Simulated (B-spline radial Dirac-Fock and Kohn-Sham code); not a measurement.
# Conversion-electron coefficients: Pu, 1440 keV

Z = 94 (plutonium), transition energy 1440 keV. Model: a Dirac-Hartree-Slater potential of the neutral atom with a Latter tail (no hole, which puts coefficients of high multipoles low close above an edge), finite nucleus with surface currents. Program: a radial B-spline solver. Subshells that would emit electrons below 1 keV are left out, and so is internal pair formation.

```tsv
subshell	electron energy (keV)	E1	E2	E3	M3	M5
K	1318.21	0.00179	0.00489	0.0101	0.0508	0.116
L1	1416.90	0.000266	0.000805	0.00189	0.0103	0.0286
L2	1417.73	2.64e-05	0.000222	0.000922	0.00197	0.00823
L3	1421.94	1.12e-05	3.23e-05	7.94e-05	0.000255	0.00317
M1	1434.07	6.21e-05	0.000192	0.000462	0.00252	0.00728
M2	1434.45	7.03e-06	6.01e-05	0.000253	0.000543	0.00231
M3	1435.44	3.13e-06	9.22e-06	2.29e-05	7.60e-05	0.000975
M4	1436.03	1.97e-08	8.68e-08	2.67e-07	1.24e-06	2.19e-05
M5	1436.22	4.02e-08	6.87e-08	1.42e-07	1.23e-07	3.99e-06
N1	1438.44	1.70e-05	5.29e-05	0.000128	0.000702	0.00204
N2	1438.62	1.93e-06	1.66e-05	7.00e-05	0.000151	0.000644
N3	1438.88	8.63e-07	2.55e-06	6.35e-06	2.13e-05	0.000275
N4	1439.15	6.21e-09	2.75e-08	8.46e-08	3.94e-07	7.01e-06
N5	1439.20	1.26e-08	2.15e-08	4.46e-08	3.87e-08	1.28e-06
N6	1439.56	8.24e-12	1.83e-11	4.91e-11	5.71e-11	3.31e-09
N7	1439.58	3.01e-11	4.56e-11	7.67e-11	6.11e-11	3.61e-10
total		0.00219	0.00631	0.0140	0.0676	0.170
```

Question: For a pure M5 transition, what fraction of decays emits a photon?

Answer: 1/(1 + α) = 0.855 with the total α = 0.170; the total includes the outer subshells that are not listed, and pair formation is not counted.

Values without a named source are computed, but for edge energies of neutral atoms, which are taken from tables.
